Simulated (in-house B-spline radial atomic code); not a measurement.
Ionising Md VII (Md6+) with different functionals

Computed with a B-spline radial code for spherical atoms: scalar-relativistic (spin-free X2C) Hamiltonian, Fermi nucleus of rms radius 5.89206 fm, spin-polarised at highest spin, spherical fractional occupations for the functionals, the average over the highest-spin determinants for Hartree-Fock. The ionisation energy is the difference of two self-consistent energies, [Rn] 5f9 → [Rn] 5f8, without Breit or QED terms; ε is the level of the shell that loses the electron (its least bound occupied spin orbital). There is no spin-orbit coupling in this Hamiltonian.

Hybrids are left out here: with spherical fractional occupations of an open shell their exact exchange keeps a self-interaction that integer-occupation calculations don't have.

| method | rung | ΔSCF (eV) | -ε(5f) (eV) |
| --- | --- | --- | --- |
| Hartree-Fock | Hartree-Fock | 94.33 | 97.00 |
| LDA VWN5 | LDA | 98.41 | 88.55 |
| LDA PW92 | LDA | 98.40 | 88.54 |
| LDA exchange-only | LDA | 96.14 | 86.34 |
| PBE | GGA | 97.98 | 88.14 |
| PBEsol | GGA | 98.06 | 88.22 |
| BLYP | GGA | 97.70 | 87.87 |
| RPBE | GGA | 97.91 | 88.08 |
| PW91 | GGA | 98.08 | 88.24 |
| BP86 | GGA | 98.12 | 88.28 |
| AM05 | GGA | 98.16 | 88.31 |
| OLYP | GGA | 98.52 | 88.66 |
| TPSS | meta-GGA | 97.68 | 87.88 |
| SCAN | meta-GGA | 97.57 | 87.83 |
| r2SCAN | meta-GGA | 97.25 | 87.54 |
| M06-L | meta-GGA | 97.21 | 87.47 |
| revTPSS | meta-GGA | 97.75 | 87.95 |

Task: How do they compare with the NIST value?

Result: NIST lists 96 eV ± 2 (tabulated theory, ground level to ground level). Errors run from -1.67 to +2.52 eV; all lie within about twice that uncertainty, so the table can't rank the methods. Hartree-Fock also lacks correlation.

Time and hardware: 17 timed runs behind this took 0.72 to 7.6 s of wall time each (median 0.94 s), on one thread (processor not recorded).
